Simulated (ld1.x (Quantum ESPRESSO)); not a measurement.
Pa ultrasoft: all-electron and pseudo phase curves

| Item | Value |
| --- | --- |
| Element | protactinium |
| Generator | ld1.x (Quantum ESPRESSO) 7.5 |
| Type | ultrasoft |
| Functional | LDA (PZ) |
| Relativity | scalar-relativistic |
| Frozen core | [Xe] 4f14 5d10 |
| Valence charge | 13 |
| Reference configuration | 5f3 6s2 6p6 6d0 7s2 7p0 |
| Partial waves | 6s (bound): rcut 1.95, rcutus 2.35 bohr; 7s (bound): rcut 1.95, rcutus 2.35 bohr; 6p (bound): rcut 2.45, rcutus 3.20 bohr; 7p (bound, empty): rcut 2.45, rcutus 3.20 bohr; 6d (bound, empty): rcut 4.45, rcutus 4.70 bohr; 6d channel at 2.65 Ry: rcut 4.45, rcutus 4.70 bohr; 5f (bound): rcut 1.10, rcutus 1.40 bohr; 5f channel at 1.65 Ry: rcut 1.10, rcutus 1.40 bohr |
| Local potential | all-electron potential smoothed inside 3.55 bohr (lloc = -1) |
| Core correction | a·sin(br)/r model core inside 1.15 bohr |
| Augmentation charge | built from norm-conserving waves at rcut, not smoothed further |

The phase is arctan(r·u′/u) with u = r·R(r), unwrapped; energies in Ry, scanned from -5 to 5 Ry. A pole is an energy at which the radial function vanishes at the test radius. The pseudo phase is shifted by a multiple of π to meet the all-electron one at the reference energy, and phase errors are pseudo minus all-electron; the curves can meet again beyond the range given. Levels narrower than the energy grid can be missing from the lists of poles. n/a: not evaluated, since a narrow level or a reset projector energy made the automatic matching unsafe.

| channel | radius (bohr) | reference energy (Ry) | poles, all-electron | poles, pseudo | unbroken range about the reference energy with phases within 0.05 rad | phase error 1 Ry above the reference energy (rad) |
| --- | --- | --- | --- | --- | --- | --- |
| s | 5.12 | -0.29 | -0.01, 2.18 | 0.08, 0.33, 2.92 | not even at the reference energy | -2.825 |
| p | 5.12 | -0.08 | 0.58, 3.01 | 0.05, 1.03, 4.93 | n/a | n/a |
| d | 5.12 | -0.14 | -0.01, 1.62, 4.34 | -0.06, 1.43, 4.84 | not even at the reference energy | -0.222 |
| f | 5.12 | -0.03 | -0.01, 1.25, 3.33 | -0.07, 1.20, 3.30 | not even at the reference energy | -0.026 |

A Bessel basis up to 400 Ry misses an occupied level by 0.33 Ry, so cutoffs and ghosts were not judged. The potential misses its own reference levels by up to 0.9 eV.

Phases in the s channel:

```tsv
E (Ry)	all-electron	pseudo
-5.00	1.480	1.480
-4.74	1.478	1.477
-4.48	1.475	1.474
-4.22	1.472	1.471
-3.96	1.468	1.468
-3.70	1.464	1.464
-3.44	1.460	1.459
-3.18	1.456	1.454
-2.92	1.449	1.448
-2.66	1.442	1.442
-2.40	1.434	1.433
-2.14	1.424	1.423
-1.88	1.412	1.411
-1.62	1.396	1.394
-1.36	1.373	1.370
-1.10	1.337	1.334
-0.84	1.269	1.267
-0.58	1.063	1.087
-0.32	-0.784	-0.203
-0.06	-1.529	-1.418
0.20	-1.678	-4.314
0.46	-1.803	-4.777
0.72	-2.063	-4.870
0.98	-3.390	-5.000
1.24	-4.365	-5.383
1.50	-4.559	-6.960
1.76	-4.640	-7.552
2.02	-4.689	-7.700
2.28	-4.726	-7.769
2.54	-4.761	-7.811
2.80	-4.800	-7.841
3.06	-4.856	-7.867
3.32	-4.966	-7.892
3.58	-5.383	-7.918
3.84	-7.190	-7.952
4.10	-7.614	-8.002
4.36	-7.722	-8.100
4.62	-7.773	-8.419
4.88	-7.805	-10.087
```

Timing: the calculation behind this took 5.9 s (wall time) on one thread (processor not recorded).
